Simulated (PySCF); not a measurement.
**How methods differ on the electron affinity of Fr**

Fr- [Rn] 7s2 (1S) → Fr [Rn] 7s1 (2S), as a difference of total energies. All numbers are calculated (PySCF 2.14, scalar relativity by spin-free X2C-1e, in aug-cc-pwCVTZ-X2C). Correlated levels: valence and next inner shell: [Xe] 4f14 5d10 frozen. The calculations carry no spin-orbit coupling.

```csv
method,electron affinity (eV)
UHF,-0.060
MP2 (valence and next inner shell),0.365
SCS-MP2 (valence and next inner shell),0.410
CCSD (valence and next inner shell),0.423
CCSD(T) (valence and next inner shell),0.469
```

A negative affinity means that the anion lies above the atom at that level of theory.

The coupled-cluster amplitudes are large for Fr- (T1 above 0.03 or a double amplitude above 0.15), so a single reference is strained.
